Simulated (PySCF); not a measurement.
B3LYP has the VWN-RPA correlation part, as in Gaussian. 

The numbers are results of B3LYP-D3(BJ)/def2-TZVP in PySCF, not measurements.

```python
import json, numpy as np
from pyscf import gto, dft
from fastk import lowrank_exchange
atoms = """
C      1.086322     0.139531     0.004813
C     -0.045388    -0.160881     0.255862
O     -1.255546    -0.568597     0.536312
H      2.086295     0.413390    -0.218181
H     -1.871676     0.176560     0.546918
"""
def scf(charge, spin, dm0=None):
    mol = gto.M(atom=atoms, basis='def2-tzvp', ecp={}, charge=charge, spin=spin, verbose=4, max_memory=1680)
    mf = dft.KS(mol, xc='b3lyp').density_fit(auxbasis="def2-universal-jkfit")
    mf.disp = 'd3bj'
    mf.grids.level = 3
    mf.conv_tol = 1e-8
    mf.max_cycle = 60
    mf.kernel(dm0)
    if not mf.converged:
        mf = mf.newton().run(mf.mo_coeff, mf.mo_occ).undo_soscf()
    return mf
mf = scf(0, 0)
lowrank_exchange(mf)  # same exchange matrices as the stock routine, built faster for response steps
e, occ = np.ravel(mf.mo_energy), np.ravel(mf.mo_occ)
ev = 27.211386245988
occupied, empty = np.sort(e[occ > 0]) * ev, np.sort(e[occ == 0]) * ev
print("highest occupied levels (eV):", np.round(occupied[-6:], 3))
print("lowest empty levels (eV):", np.round(empty[:6], 3))
res = dict(converged=bool(mf.converged), energy=mf.e_tot, dispersion=float(mf.get_dispersion()) if mf.do_disp() else 0.0, nlc=bool(mf.do_nlc()), nao=mf.mol.nao, cycles=mf.cycles,
           occupied=occupied[-8:].tolist(), empty=empty[:8].tolist(), dipole=mf.dip_moment().tolist(), s2=float(mf.spin_square()[0]),
           mulliken=mf.mulliken_pop(verbose=3)[1].tolist(), meta_lowdin=mf.mulliken_meta(verbose=3)[1].tolist())
mf.grids = dft.gen_grid.Grids(mf.mol).set(level=1).build()  # coarser grid for the response steps
res["stable_to_uks"] = bool(mf.stability(internal=False, external=True, return_status=True)[3])
json.dump(res, open("result.json", "w"))
```

Output (fastk is a local helper that only speeds up exchange builds; the second block of atomic charges is the meta-Löwdin one):

```
nuclear repulsion = 58.323272227469
number of shells = 41
number of NR pGTOs = 154
number of NR cGTOs = 105
basis = def2-tzvp
ecp = {}

******** <class 'pyscf.df.df_jk.DFRKS'> ********
method = DFRKS
initial guess = minao
damping factor = 0
level_shift factor = 0
DIIS = <class 'pyscf.scf.diis.CDIIS'>
diis_start_cycle = 1
diis_space = 8
diis_damp = 0
SCF conv_tol = 1e-08
SCF conv_tol_grad = None
SCF max_cycles = 60
direct_scf = False
XC library pyscf.dft.libxc version 7.1.2
    S. Lehtola, C. Steigemann, M. J. T. Oliveira, and M. A. L. Marques,  SoftwareX 7, 1–5 (2018)
XC functionals = b3lyp
    P. J. Stephens, F. J. Devlin, C. F. Chabalowski, and M. J. Frisch,  J. Phys. Chem. 98, 11623 (1994)
radial grids:
    Treutler-Ahlrichs [JCP 102, 346 (1995); DOI:10.1063/1.469408] (M4) radial grids

becke partition: Becke, JCP 88, 2547 (1988); DOI:10.1063/1.454033
grids dens level: 3
symmetrized grids: False
small_rho_cutoff = 0
Initial guess from minao.
tot grids = 61936
******** <class 'pyscf.df.df.DF'> ********
auxbasis = def2-universal-jkfit
Calc dispersion correction with DFTD3.
Parameters: xc=b3lyp, version=d3bj, atm=False
init E= -153.022250380047
  HOMO = -0.311482288271689  LUMO = -0.0201679068740854  gap/eV = 7.92707
cycle= 1 E= -152.545371558336  delta_E= 0.477  |g|= 0.588  |ddm|= 2.47
  HOMO = -0.186650432647937  LUMO = 0.00508746904638002  gap/eV = 5.21745
cycle= 2 E= -152.505412129709  delta_E= 0.04  |g|= 0.747  |ddm|= 1.68
  HOMO = -0.251915436890116  LUMO = -0.00068493302619288  gap/eV = 6.83633
cycle= 3 E= -152.608585996729  delta_E= -0.103  |g|= 0.127  |ddm|= 1.23
  HOMO = -0.262803323762043  LUMO = -0.00400776228823219  gap/eV = 7.04219
cycle= 4 E= -152.611811534156  delta_E= -0.00323  |g|= 0.0532  |ddm|= 0.103
  HOMO = -0.261337962518866  LUMO = -0.000936909175251799  gap/eV = 7.08587
cycle= 5 E= -152.612372574539  delta_E= -0.000561  |g|= 0.0204  |ddm|= 0.0557
  HOMO = -0.259566499161821  LUMO = -0.00121668921425666  gap/eV = 7.03006
cycle= 6 E= -152.612463155438  delta_E= -9.06e-05  |g|= 0.0024  |ddm|= 0.0163
  HOMO = -0.2598537012652  LUMO = -0.00119165413041245  gap/eV = 7.03855
cycle= 7 E= -152.612464478421  delta_E= -1.32e-06  |g|= 0.000183  |ddm|= 0.00262
  HOMO = -0.259848515367398  LUMO = -0.00120699573266947  gap/eV = 7.03799
cycle= 8 E= -152.612464487016  delta_E= -8.6e-09  |g|= 5.02e-05  |ddm|= 0.000308
  HOMO = -0.259850916717284  LUMO = -0.00120041200446153  gap/eV = 7.03824
Extra cycle  E= -152.612464485162  delta_E= 1.85e-09  |g|= 0.000104  |ddm|= 0.00013
converged SCF energy = -152.612464485162
highest occupied levels (eV): [-17.225 -14.183 -12.919 -11.824  -7.637  -7.071]
lowest empty levels (eV): [-0.033  1.363  1.915  2.159  3.148  5.09 ]
Calc dispersion correction with DFTD3.
Parameters: xc=b3lyp, version=d3bj, atm=False
Dipole moment(X, Y, Z, Debye): -1.15117,  1.31414,  0.03065
 ** Mulliken atomic charges  **
charge of    0C =     -0.35718
charge of    1C =      0.20355
charge of    2O =     -0.37570
charge of    3H =      0.18280
charge of    4H =      0.34654
 ** Mulliken atomic charges  **
charge of    0C =     -0.30149
charge of    1C =      0.16034
charge of    2O =     -0.40754
charge of    3H =      0.17161
charge of    4H =      0.37708
tot grids = 20488
rhf_real2complex: lowest eigs of H = [0.2117486  0.23468538 0.2364748 ]
<class 'pyscf.df.df_jk.DFRKS'> wavefunction is stable in the real -> complex stability analysis
rhf_external: lowest eigs of H = [0.14538017 0.18143897 0.18502055]
<class 'pyscf.df.df_jk.DFRKS'> wavefunction is stable in the RHF/RKS -> UHF/UKS stability analysis
```

Cost: roughly 10 core-seconds.
